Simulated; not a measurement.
All-electron atom: the palladium ion Pd2+ in [Ar] 3d9 4s2 4p6 4d9 (not the ground configuration).

Calculated with a radial shooting solver on a logarithmic mesh with Libxc functionals: scalar-relativistic Kohn-Sham, LDA (Slater exchange, Perdew-Wang correlation), spin-polarised, spherical densities, finite nucleus; open shells are filled with parallel spins first (spin-orbit coupling, left out, can overturn this in heavy ions); Fermi nuclear charge, rms radius 4.5318 fm.

Energy parts (hartree):
| part | energy |
|---|---|
| total | -5027.66724 |
| kinetic | 5214.00753 |
| electron-nucleus | -12092.07074 |
| Hartree | 1987.50332 |
| exchange-correlation | -137.10735 |

Orbitals (lengths in bohr, moments of r in powers of bohr; <r^-3> diverges for s and p1/2):
| orbital | occ. | eigenvalue (hartree) | <r^4> | <r^-3> | <r> | <r^2> |
|---|---|---|---|---|---|---|
| 1s up | 1 | -889.0074 | 4.900e-06 | - | 0.03189 | 0.001374 |
| 1s down | 1 | -889.0051 | 4.900e-06 | - | 0.03189 | 0.001374 |
| 2s up | 1 | -131.6851 | 0.0008768 | - | 0.1385 | 0.02260 |
| 2s down | 1 | -131.6063 | 0.0008760 | - | 0.1384 | 0.02259 |
| 2p up | 3 | -118.3632 | 0.0006272 | 3500 | 0.1207 | 0.01778 |
| 2p down | 3 | -118.3016 | 0.0006264 | 3502 | 0.1206 | 0.01777 |
| 3s up | 1 | -25.09118 | 0.04052 | - | 0.3772 | 0.1627 |
| 3s down | 1 | -25.00239 | 0.04064 | - | 0.3775 | 0.1630 |
| 3p up | 3 | -20.71584 | 0.04307 | 631.1 | 0.3756 | 0.1638 |
| 3p down | 3 | -20.62639 | 0.04323 | 629.5 | 0.3760 | 0.1641 |
| 3d up | 5 | -13.80359 | 0.04062 | 86.59 | 0.3522 | 0.1476 |
| 3d down | 4 | -13.70152 | 0.04092 | 86.39 | 0.3528 | 0.1481 |
| 4s up | 1 | -4.22655 | 1.409 | - | 0.9239 | 0.9676 |
| 4s down | 1 | -4.18628 | 1.418 | - | 0.9252 | 0.9705 |
| 4p up | 3 | -2.93676 | 2.136 | 108.2 | 1.008 | 1.164 |
| 4p down | 3 | -2.89861 | 2.159 | 107.7 | 1.010 | 1.170 |
| 4d up | 5 | -1.09040 | 7.948 | 9.186 | 1.310 | 2.053 |
| 4d down | 4 | -1.05877 | 8.319 | 9.059 | 1.321 | 2.092 |

The highest occupied level is 4d down at -28.811 eV. The spin density at the nucleus is -1.051 e/bohr^3 (1s -0.412, 2s -4.062, 3s 2.652, 4s 0.771). The electron density at the nucleus is 1.355e+05 e/bohr^3 (large components only). The density falls to 0.001 e/bohr^3 at r = 3.30 bohr. Summed over all electrons, <r^2> = 30.37 bohr^2, which gives a Langevin (diamagnetic) susceptibility term of -24.1 x 10^-6 cm^3/mol. Spin moment in Bohr magnetons: 2.

Cost: the run behind this took 0.31 s of wall time on one thread (processor not recorded).
